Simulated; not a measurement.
Reaction (substitution at a C–C bond): `FCC1(F)CC1` + `B[NH][GeH3]` → `B[N]([GeH3])CF` + `FC1CC1`

Calculated with an electronic-structure code (gas phase, PBE0-D4/def2-TZVP geometries, no zero-point term in ΔE). CBS: MP2 limit from def2 TZ/QZ plus the TZ coupled-cluster correction, frozen cores. Functionals use def2-TZVPP. B3LYP here is the variant with VWN-RPA as its local correlation; programs differ in this. For Ge outer-core shells are correlated without core-valence functions, which leaves a few kJ/mol of doubt a bond. Scalar relativity is left out up to krypton. Each species was taken in one conformer, which may not be the lowest.

```csv
level,ΔE (kcal/mol)
B3LYP-D4,4.4
B3LYP,4.8
```

(1) What does CCSD(T)/CBS give? (Best estimate.)

Largest T1 diagnostic among the species: 0.013.

Results:

(1) Computed: +5.0 kcal/mol. The listed levels differ from it by -0.6, -0.2 kcal/mol.

In def2-TZVPP, CCSD(T) changes the Hartree–Fock value by −1.1 kcal/mol (the triples alone add −0.3 kcal/mol) and MP2 changes it by −1.3 kcal/mol.

CCSD(T)/CBS has its own doubt, a few kJ/mol and more with outer-core shells, so smaller differences from it don't rank the levels.

Wall-clock times of runs on species here (9 to 12 atoms): PBE0-D4/def2-TZVPP single point (4 runs), 2.4 to 3.9 s each; CCSD(T)/def2-TZVPP single point (4 runs), 25 s to 6.4 min each. They ran on 2 to 4 threads of Arm Neoverse V1 or Arm Neoverse V2 (where recorded). Some hosts were shared, and the program was a development build.
